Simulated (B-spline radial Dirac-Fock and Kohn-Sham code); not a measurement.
Binding energies of Fl at several levels of theory

System: the Fl atom, configuration 1s2 2s2 2p6 3s2 3p6 3d10 4s2 4p6 4d10 4f14 5s2 5p6 5d10 5f14 6s2 6p6 6d10 7s2 7p2 (predicted ground configuration).

The density-functional columns are spherical, spin-unpolarised Dirac-Kohn-Sham results without Breit or QED terms: −ε is minus the orbital energy of the initial state and ΔSCF the difference of two total energies. The reference in the last column comes from ΔSCF Dirac-Fock with Breit, self-energy and vacuum polarisation, finite nucleus, configuration average. All numbers are from a radial atomic solver, in eV; a selection of levels is shown. For the 1s level of heavy atoms much of the gap between ΔSCF and the reference is the Breit and QED part, -1622.7 eV here; for other levels the error of the functional can be larger.

```csv
level,PBE −ε,PBE0 −ε,LDA −ε,LDA ΔSCF,Dirac-Fock
K,200919.9,201196.5,200776.9,201938.5,200267.4
L1,41184.1,41301.5,41155.9,41386.4,41311.9
L2,40233.0,40322.7,40216.1,40536.5,40223.0
L3,28219.7,28307.7,28216.4,28414.9,28374.0
M1,11080.4,11141.1,11072.8,11140.4,11216.0
M2,10592.3,10644.6,10588.1,10663.8,10688.2
M3,7679.1,7726.1,7678.4,7734.7,7795.8
M4,6892.6,6932.5,6892.6,6962.1,6982.3
M5,6406.8,6446.4,6406.9,6471.1,6503.5
N1,3193.1,3225.9,3190.1,3217.9,3280.7
N2,2948.9,2978.2,2947.4,2976.0,3021.5
N3,2114.2,2140.1,2113.5,2136.7,2187.2
N4,1730.2,1751.6,1730.1,1754.2,1786.6
N5,1598.1,1618.8,1598.1,1621.1,1654.2
N6,1094.8,1109.8,1095.2,1120.7,1128.1
N7,1055.7,1070.6,1056.1,1081.1,1089.9
O1,843.2,858.3,843.2,856.7,884.2
O2,732.2,745.5,732.7,746.1,766.0
O3,490.4,503.2,489.8,501.3,527.3
O4,327.7,337.4,327.5,338.4,353.8
O5,293.9,303.4,293.6,304.1,319.8
O6,100.9,105.8,101.0,110.5,110.0
O7,93.55,98.35,93.63,102.9,102.8
P1,160.5,166.6,160.9,168.5,176.5
P2,119.4,124.4,119.9,127.2,131.4
P3,66.85,71.14,67.07,73.33,78.25
P4,19.51,21.63,19.71,25.10,23.42
P5,15.20,17.28,15.35,20.51,19.32
Q1,15.24,16.81,15.45,19.67,18.47
"Q2,3",3.89,3.76,4.12,7.09,6.23
```

Task: Order the estimates of the K (1s) level by their distance from the Dirac-Fock value, nearest first.
A. PBE0 −ε
B. PBE −ε
C. LDA −ε
D. LDA ΔSCF

Result: C (509.5 eV), B (652.5 eV), A (929.2 eV), D (1671.2 eV).

An eigenvalue near the reference for a deep level is a cancellation of errors: it lacks relaxation, carries self-interaction and omits Breit and QED terms.

Values without a named source are computed, but for edge energies of neutral atoms, which are taken from tables.
